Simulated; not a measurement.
Co(NCS)2(THF)2 (C₁₀H₁₆CoN₂O₂S₂), relaxed as a quartet with UKS PBE-D4/def2-SVP, starting from the PBE-D4/def2-SVP geometry of the neutral doublet. Force threshold 0.03 eV/Å.

Start:

```xyz
33

Co    0.908    0.457   -0.462
N     1.130    2.067   -1.269
C     1.044    3.219   -1.600
S     0.889    4.755   -2.063
N     2.594   -0.190   -0.629
C     3.559   -0.898   -0.745
S     4.844   -1.864   -0.857
O     0.269   -1.359    0.030
C     0.551   -1.728    1.416
C     0.630   -3.250    1.403
C     1.250   -3.525    0.024
C     0.558   -2.492   -0.857
H    -0.261   -1.305    2.038
H     1.520   -1.271    1.708
H     1.240   -3.639    2.240
H    -0.384   -3.696    1.479
H     2.345   -3.342    0.037
H     1.078   -4.559   -0.332
H     1.181   -2.122   -1.692
H    -0.419   -2.847   -1.248
O    -0.838    1.072    0.262
C    -1.927    1.032   -0.712
C    -2.906    2.102   -0.243
C    -1.961    3.167    0.335
C    -0.902    2.320    1.031
H    -2.326   -0.001   -0.714
H    -1.509    1.272   -1.713
H    -3.534    2.480   -1.072
H    -3.580    1.700    0.543
H    -1.497    3.768   -0.475
H    -2.465    3.862    1.034
H     0.107    2.773    1.034
H    -1.189    2.041    2.067
```

```json
{"step": "1", "energy (eV)": "-76943.2455", "largest force component (eV/Å)": "0.952", "SCF passes": "81"}
{"step": "2", "energy (eV)": "-76943.5274", "largest force component (eV/Å)": "0.605", "SCF passes": "48"}
{"step": "3", "energy (eV)": "-76943.6113", "largest force component (eV/Å)": "0.537", "SCF passes": "82"}
{"step": "4", "energy (eV)": "-76943.6992", "largest force component (eV/Å)": "0.149", "SCF passes": "99"}
{"step": "5", "energy (eV)": "-76943.7501", "largest force component (eV/Å)": "0.266", "SCF passes": "47"}
{"step": "6", "energy (eV)": "-76943.8117", "largest force component (eV/Å)": "0.239", "SCF passes": "46"}
{"step": "7", "energy (eV)": "-76943.8766", "largest force component (eV/Å)": "0.202", "SCF passes": "39"}
{"step": "8", "energy (eV)": "-76943.9291", "largest force component (eV/Å)": "0.116", "SCF passes": "38"}
{"step": "9", "energy (eV)": "-76943.9744", "largest force component (eV/Å)": "0.100", "SCF passes": "38"}
{"step": "10", "energy (eV)": "-76944.0143", "largest force component (eV/Å)": "0.121", "SCF passes": "38"}
{"step": "11", "energy (eV)": "-76944.0459", "largest force component (eV/Å)": "0.170", "SCF passes": "37"}
{"step": "12", "energy (eV)": "-76944.0779", "largest force component (eV/Å)": "0.165", "SCF passes": "36"}
{"step": "13", "energy (eV)": "-76944.1011", "largest force component (eV/Å)": "0.117", "SCF passes": "35"}
{"step": "14", "energy (eV)": "-76944.1191", "largest force component (eV/Å)": "0.125", "SCF passes": "34"}
{"step": "15", "energy (eV)": "-76944.1308", "largest force component (eV/Å)": "0.140", "SCF passes": "33"}
{"step": "16", "energy (eV)": "-76944.1375", "largest force component (eV/Å)": "0.127", "SCF passes": "35"}
{"step": "17", "energy (eV)": "-76944.1452", "largest force component (eV/Å)": "0.116", "SCF passes": "34"}
{"step": "18", "energy (eV)": "-76944.1488", "largest force component (eV/Å)": "0.070", "SCF passes": "33"}
{"step": "19", "energy (eV)": "-76944.1504", "largest force component (eV/Å)": "0.053", "SCF passes": "28"}
{"step": "20", "energy (eV)": "-76944.1511", "largest force component (eV/Å)": "0.040", "SCF passes": "27"}
{"step": "21", "energy (eV)": "-76944.1517", "largest force component (eV/Å)": "0.025", "SCF passes": "29"}
{"step": "22", "energy (eV)": "-76944.1522", "largest force component (eV/Å)": "0.027", "SCF passes": "27"}
{"step": "23", "energy (eV)": "-76944.1526", "largest force component (eV/Å)": "0.039", "SCF passes": "30"}
{"step": "24", "energy (eV)": "-76944.1528", "largest force component (eV/Å)": "0.027", "SCF passes": "33"}
```

Force components are those of the run's own axes.

End:

```xyz
33

Co    0.7768    0.3910   -0.3983
N     0.3632    1.2493   -2.0060
C    -0.0278    2.0653   -2.8031
S    -0.5869    3.1528   -3.8471
N     2.3006    0.0927    0.6411
C     3.2570   -0.4368    1.1500
S     4.5072   -1.1743    1.8414
O     0.0731   -1.5522   -0.5165
C    -0.0753   -2.2451    0.7644
C     0.5821   -3.6114    0.5711
C     1.6395   -3.3278   -0.5086
C     0.8998   -2.3529   -1.4156
H    -1.1580   -2.2948    0.9986
H     0.4393   -1.6391    1.5388
H     1.0206   -3.9960    1.5125
H    -0.1587   -4.3549    0.2088
H     2.5347   -2.8486   -0.0608
H     1.9660   -4.2389   -1.0463
H     1.5519   -1.6569   -1.9810
H     0.2246   -2.8687   -2.1341
O    -0.6602    1.2556    0.8156
C    -2.0332    1.1838    0.3125
C    -2.5993    2.5960    0.4600
C    -1.3427    3.4766    0.3597
C    -0.3195    2.6427    1.1197
H    -2.5715    0.4177    0.9064
H    -1.9879    0.8597   -0.7480
H    -3.3493    2.8243   -0.3222
H    -3.0867    2.7216    1.4498
H    -1.0384    3.6012   -0.7003
H    -1.4803    4.4821    0.8020
H     0.7341    2.8049    0.8144
H    -0.3948    2.7809    2.2213
```

By distances, no bond broke or formed. The bond that changes most is Co1–O21, from 1.99 to 2.07 Å (atoms count from 1).

The force fell under the threshold at step 21, but the optimiser went on. No frequencies were taken in this run, so the end may be a saddle point.

Run time 2 min (2 threads of AMD EPYC 7R13 on a shared host and a share (18 GiB) of an NVIDIA H100 80GB HBM3), peak host memory 1.1 GiB.
